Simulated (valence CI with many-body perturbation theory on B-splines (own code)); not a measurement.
The numbers below are computed, except where a source is named.
## Sensitivity of CI+MBPT for Og79+

Level of theory: configuration interaction combined with many-body perturbation theory (CI+MBPT): three valence electrons over a frozen Dirac-Fock core [Kr], radial functions for each j: 6 s, 6 p, 5 d, 5 f, 1 g, with the one-electron correlation potential Σ1, the two-electron term Σ2, the three-electron term Σ3, Breit, model QED; selected CI, second order for the rest, scaled by the run's own slope (own B-spline code, finite nucleus).

No measured spectrum was set against this ion. As an estimate, large intervals hold to a few tenths of a per cent, small ones and those within an open d or f shell to about a per cent. Only levels of the ground parity were solved; by the run's estimate the other parity begins above the list, which can be wrong where configurations are misplaced. The start configuration was taken from a lighter ion of the sequence.

The reference run has the lowest level (4d3/2^3) J=3/2 and an ionisation energy of 6603.71 eV. Its largest variational space holds 1907 state functions.

Levels are named by their leading jj configuration (3d3/2^4 stands for four electrons in 3d with j = 3/2), which in mixed levels can hold well under half, so a name can repeat and another be missing. Letters in brackets count levels of one name in rising energy.

Changed runs:
A. logarithmic knot step 0.27 → 0.2; screening of Σ1 on → off
B. scale of Σ2 1 → 0.5
C. scale of Σ1 1 → 1.1
D. box radius (bohr) 1.8666 → 0.3 (bad on purpose)

Excitation energies of the reference run in cm⁻¹, and shifts in cm⁻¹:

```tsv
Level	Reference	A	B	C
(4d3/2^2 4d5/2) J=5/2 [a]	1620860	+652	-1141	+337
(4d3/2^2 4d5/2) J=3/2	1652510	+651	-906	+338
(4d3/2^2 4d5/2) J=9/2	1681030	+651	+373	+338
(4d3/2^2 4d5/2) J=7/2	1687290	+652	-38	+338
(4d3/2^2 4d5/2) J=1/2	1687360	+651	-735	+338
(4d3/2^2 4d5/2) J=5/2 [b]	1838790	+654	+551	+339
Ionisation energy (eV)	6603.71	+0.20	-1.18	+0.34
```

Run D: It gave no result. The program said: "need at least one array to concatenate".

Run times: 5 timed runs behind this (1 unconverged or failed) lasted 16 to 37 s of wall time each (median 30 s), on one thread of Intel Xeon Platinum 8488C (Sapphire Rapids). The hosts were shared with other jobs.
